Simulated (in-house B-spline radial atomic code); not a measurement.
RPA and G0W0 on Hartree-Fock: the protactinium ion Pa⁸⁺

Configuration [Xe] 4f14 5d10 6s2 6p3, highest spin, mean-field start Hartree-Fock. Computed with a B-spline radial code for spherical atoms: all electrons, scalar-relativistic (spin-free one-electron X2C), finite nucleus, each spin shell either full or empty, empty states to l = 9 with an (l + 1/2)⁻⁴ tail; G0W0 by contour deformation at full frequency.

Without the two-electron picture change, the correlation of inner shells comes somewhat too large for so heavy an element.

Spin-orbit coupling, left out, splits p levels strongly here.

Command:
```bash
python run_gw.py task.json out
```
Settings (radii: box in bohr, nucleus in fm):
```
Z                        91
electrons                83
configuration            [Xe] 4f14 5d10 6s2 6p3
hamiltonian              x2c
method                   hf
lmax                     9
rms_radius               5.69952
spin_polarised           True
box_radius               7.7
intervals                65
```

Time taken, with all properties: 13 s on 1 thread of Arm Neoverse N1, on a shared host.

Energies (hartree):

```csv
term,value
mean-field total,-27193.91739
Hartree-Fock functional on these orbitals,-27193.91739
direct second order,-8.0311
second-order exchange,2.0043
SOSEX correction,1.9207
```

Problem. What is the RPA correlation energy, and what remains with SOSEX?

Solution. RPA gives -7.2841 hartree (-2.39 eV per electron); RPA + SOSEX gives -5.3634, and the second-order doubles (MP2) -6.0269 hartree. SOSEX takes back 26 % of the RPA value.

Quasi-particle levels (eV):

```json
{"level": "6p up", "occupied": "yes", "mean field": "-117.84", "Σx - vxc": "0.00", "Σc": "?", "QP weight": "?", "G0W0": "?"}
{"level": "6s down", "occupied": "yes", "mean field": "-139.75", "Σx - vxc": "0.00", "Σc": "-2.97", "QP weight": "0.978", "G0W0": "-142.72"}
{"level": "6s up", "occupied": "yes", "mean field": "-150.22", "Σx - vxc": "0.00", "Σc": "2.49", "QP weight": "0.877", "G0W0": "-147.73"}
{"level": "5d down", "occupied": "yes", "mean field": "-206.37", "Σx - vxc": "0.00", "Σc": "0.07", "QP weight": "0.956", "G0W0": "-206.30"}
{"level": "6p down", "occupied": "no", "mean field": "-99.37", "Σx - vxc": "0.00", "Σc": "-2.40", "QP weight": "0.976", "G0W0": "-101.78"}
```

G0W0 = mean field + (Σx - vxc) + Σc, with Σc (partial-wave tail included) taken at the quasi-particle energy. Only the outer levels were computed.

Problem. Where does G0W0 put 6p up?

Solution. At -118.86 eV, with Σc = -1.02 eV and a quasi-particle weight of 0.976. The tabulated removal energy is 111 ± 2.2 eV (NIST, tabulated theory); the calculation leaves out spin-orbit coupling, Breit and QED terms, and what these don't explain is the method's own error.
